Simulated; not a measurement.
Results of a calculation; reference values are marked as such.
Og14+, configuration [Rn] 5f13 6d5 (not the ground configuration).

Level of theory: scalar-relativistic Kohn-Sham, r2SCAN, spin-polarised, spherical densities, finite nucleus; open shells are filled with parallel spins first (spin-orbit coupling, left out, can overturn this in heavy ions); meta-GGA in the generalised Kohn-Sham scheme; Fermi nuclear charge, rms radius 6.14 fm (estimated from 0.836 A^(1/3) + 0.57 fm) (a radial shooting solver on a logarithmic mesh with Libxc functionals).

Energy parts (eV):
part                       energy
total                 -1472258.24
kinetic                2055396.99
electron-nucleus      -3993773.90
Hartree                 486399.63
exchange-correlation    -20280.96

Orbitals (lengths in bohr, moments of r in powers of bohr; r(max) is where P^2 peaks; r(90%) holds 90 % of the orbital's charge):
orbital  occ.  eigenvalue (eV)    r(max)  r(90%)
1s up       1        -223154.4  0.004485  0.0170
1s down     1        -223154.5  0.004485  0.0170
2s up       1        -46969.16   0.03067  0.0591
2s down     1        -46968.50   0.03067  0.0591
2p up       3        -33847.16   0.02959  0.0640
2p down     3        -33846.50   0.02959  0.0640
3s up       1        -12967.11   0.08994   0.144
3s down     1        -12966.47   0.08994   0.144
3p up       3        -9487.334    0.1005   0.164
3p down     3        -9486.595    0.1005   0.164
3d up       5        -7608.447   0.08395   0.157
3d down     5        -7607.553   0.08396   0.157
4s up       1        -4001.478    0.2000   0.298
4s down     1        -4000.719    0.2001   0.298
4p up       3        -2876.580    0.2287   0.343
4p down     3        -2876.184    0.2288   0.343
4d up       5        -2160.873    0.2321   0.362
4d down     5        -2160.279    0.2321   0.362
4f up       7        -1528.494    0.1949   0.352
4f down     7        -1527.606    0.1950   0.352
5s up       1        -1281.274    0.3968   0.572
5s down     1        -1278.855    0.3967   0.572
5p up       3        -902.7467    0.4611   0.672
5p down     3        -900.2766    0.4613   0.672
5d up       5        -634.0495    0.5042   0.761
5d down     5        -631.6701    0.5045   0.761
5f up       7        -391.0777    0.5402   0.886
5f down     6        -388.3474    0.5404   0.881
6s up       1        -452.2221    0.7622    1.10
6s down     1        -448.5909    0.7595    1.09
6p up       3        -335.0947    0.9149    1.33
6p down     3        -328.7113    0.9090    1.32
6d up       5        -246.3791     1.071    1.57
6d down     0        -238.4087     1.063    1.57

The highest occupied level is 6d up at -246.38 eV. The density falls to 0.001 e/bohr^3 at r = 2.32 bohr.

The run behind this took 0.4 s of wall time on one thread (processor not recorded).
